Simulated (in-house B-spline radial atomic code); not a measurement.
A radial electron density 4πr²n(r) was computed for an atom or ion in its tabulated ground configuration with a B-spline radial code for spherical atoms; method: Dirac-Hartree-Fock, average of configuration. Columns: r (bohr), 4πr²n(r) (electrons per bohr), bar.

```
 0.00032    3.182 #
0.000377    4.094 #
0.000444    5.246 ##
0.000524    6.719 ##
0.000618    8.565 ###
0.000729    10.88 ###
0.000859    13.74 ####
 0.00101    17.23 #####
 0.00119    21.54 #######
 0.00141    26.98 ########
 0.00166    33.27 ##########
 0.00196    40.84 #############
 0.00231    49.54 ###############
 0.00272    59.38 ##################
 0.00321    70.41 ######################
 0.00379    82.26 ##########################
 0.00446    94.12 #############################
 0.00526    105.7 #################################
 0.00621    115.9 ####################################
 0.00732    123.6 ######################################
 0.00863    127.8 ########################################
  0.0102    127.8 ########################################
   0.012    123.9 ######################################
  0.0141    117.2 ####################################
  0.0167    109.5 ##################################
  0.0197    104.5 ################################
  0.0232      105 #################################
  0.0273    112.2 ###################################
  0.0322    124.7 #######################################
   0.038    137.1 ###########################################
  0.0448    141.7 ############################################
  0.0529    132.7 #########################################
  0.0623    110.1 ##################################
  0.0735    80.17 #########################
  0.0867    53.84 #################
   0.102    38.45 ############
    0.12     32.5 ##########
   0.142    28.96 #########
   0.168    22.24 #######
   0.198    13.21 ####
   0.233    5.749 ##
   0.275    1.696 #
   0.324   0.3322 
   0.382  0.03965 
    0.45 0.002734 
   0.531 9.488e-05
```

Problem. Which atom or ion is it?
A. Fr74+
B. Ra74+
C. Rn74+
D. Fr73+

Solution. A. The area under the curve, ∫4πr²n dr = ∫r·4πr²n d(ln r) on this logarithmic grid, is 13 electrons, which only this option has. The configuration is [Ne] 3s2 3p1.

A run of the calculation behind this took 0.42 s of wall time on one thread (processor not recorded).
